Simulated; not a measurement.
`CN(C)c1cc(F)c(-c2cc(F)c(-c3cc(F)c(-c4cc(F)c(C#N)s4)s3)s2)s1`, 39 atoms. Hardware: 2 threads of AMD EPYC 7R13 on a shared host and a share (18 GiB) of an NVIDIA H100 80GB HBM3.

Correlated methods freeze 45 core orbitals. Single mean-field runs in def2-SVP, def2-TZVP are fitted with def2-universal-jkfit.

Question: How many basis functions does each of these runs have, and roughly what does it cost? PBE-D4/def2-SVP, charge -1 doublet, relaxation, 11 steps; PBE-D4/def2-SVP, charge 0 singlet, energy, from earlier orbitals; HF/STO-3G, charge 0 singlet, energy; r2SCAN0-D4/def2-TZVP, charge -1 doublet at the geometry of the charge 0 singlet, energy, from earlier orbitals; PBE-D4/def2-TZVP, charge -1 doublet, energy, from earlier orbitals; PBE0-D4/def2-TZVP, charge -1 doublet, energy, from earlier orbitals; PBE0-D4/def2-TZVP, charge 1 doublet at the geometry of the charge 0 singlet, energy; r2SCANh-D4/def2-TZVP, charge 0 singlet, energy, from earlier orbitals; MP2/def2-SVP, charge 0 singlet, energy, from earlier orbitals; PBE0-D4/def2-TZVP, charge 0 singlet, energy, from earlier orbitals; r2SCAN0-D4/def2-TZVP, charge 0 singlet, energy and forces, from earlier orbitals; PBE-D4/def2-TZVP, charge -1 doublet at the geometry of the charge 0 singlet, energy, from earlier orbitals.

Answer: Other jobs shared the machine, so times can vary by a factor of up to 3. A dash marks memory too small to be measured apart from the calling script's.

```
                                                                                                           run  functions  fitting or Cholesky vectors  wall time  peak host memory (GiB)
                                                                           HF/STO-3G, charge 0 singlet, energy        171                         2364      4.4 s                       –
                                              PBE-D4/def2-SVP, charge 0 singlet, energy, from earlier orbitals        472                         2579        8 s                       –
                                                 MP2/def2-SVP, charge 0 singlet, energy, from earlier orbitals        472                         4739       11 s                       –
                                            PBE0-D4/def2-TZVP, charge 0 singlet, energy, from earlier orbitals        983                         2579       12 s                       –
                                         r2SCANh-D4/def2-TZVP, charge 0 singlet, energy, from earlier orbitals        983                         2579       12 s                       –
                                            PBE-D4/def2-TZVP, charge -1 doublet, energy, from earlier orbitals        983                         2579       14 s                       –
                              r2SCAN0-D4/def2-TZVP, charge 0 singlet, energy and forces, from earlier orbitals        983                         2579       14 s                     1.7
    PBE-D4/def2-TZVP, charge -1 doublet at the geometry of the charge 0 singlet, energy, from earlier orbitals        983                         2579       16 s                       –
                                           PBE0-D4/def2-TZVP, charge -1 doublet, energy, from earlier orbitals        983                         2579       17 s                       –
r2SCAN0-D4/def2-TZVP, charge -1 doublet at the geometry of the charge 0 singlet, energy, from earlier orbitals        983                         2579       25 s                     1.6
                           PBE0-D4/def2-TZVP, charge 1 doublet at the geometry of the charge 0 singlet, energy        983                         2579       33 s                     1.6
                                                      PBE-D4/def2-SVP, charge -1 doublet, relaxation, 11 steps        472                         2579       69 s                       –
```
